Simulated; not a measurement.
Program: an electronic-structure code. Geometries: PBE0-D4/def2-TZVP. ΔE: electronic, gas phase. CCSD(T)/CBS is the MP2 limit (def2-TZVPP, def2-QZVPP) plus CCSD(T) − MP2 in def2-TZVPP, frozen cores. DFT in def2-TZVPP. B3LYP here is the variant with VWN-RPA as its local correlation; programs differ in this. For Ge outer-core shells are correlated without core-valence functions, which leaves a few kJ/mol of doubt a bond. Scalar relativity is left out up to krypton. One conformer a species, not always the lowest.

Consider the redistribution: `[NH2][GeH2][SiH2]F` + `N[SiH](F)C[SiH3]` → `F[SiH2][GeH2][SiH3]` + `NC[SiH](N)F`.

```csv
level,ΔE (kJ/mol),difference from CCSD(T)/CBS
PBE-D4,50.3,-15.1
r2SCAN-D4,61.8,-3.6
PBE0-D4,54.5,-10.9
ωB97M-V,65.6,0.2
B2PLYP,65.4,0.0
PBE0,53.7,-11.7
B3LYP,58.3,-7.1
HF/def2-TZVPP,71.8,6.4
MP2/def2-TZVPP,75.1,9.7
SCS-MP2/def2-TZVPP,74.2,8.8
CCSD/def2-TZVPP,66.9,1.5
CCSD(T)/def2-TZVPP,66.9,1.5
HF/def2-QZVPP,72.8,7.4
MP2/def2-QZVPP,74.6,9.2
HF/CBS(def2),73.0,7.6
CCSD/CBS(def2),65.5,0.1
CCSD(T)/CBS,65.4,0
```

Largest T1 diagnostic among the species: 0.012.

From PBE to PBE0 (25 % exact exchange), in def2-TZVPP and without D4, ΔE moves by +4.3 kJ/mol.

CCSD(T)/CBS has its own doubt, a few kJ/mol and more with outer-core shells, so smaller differences from it don't rank the levels.

Wall times of runs on species here (10 to 13 atoms): PBE-D4/def2-TZVPP single point (4 runs), 1.8 to 3.3 s each; B97M-V/def2-TZVPP single point, 7.5 s; MP2/def2-QZVPP single point (4 runs), 17 to 25 s each; PBE0-D4/def2-TZVP vibrational analysis, 3.4 min. They ran on 4 threads of various Arm Neoverse and Intel Xeon processors. The hosts were shared, so the times are rough. The program was a development build.
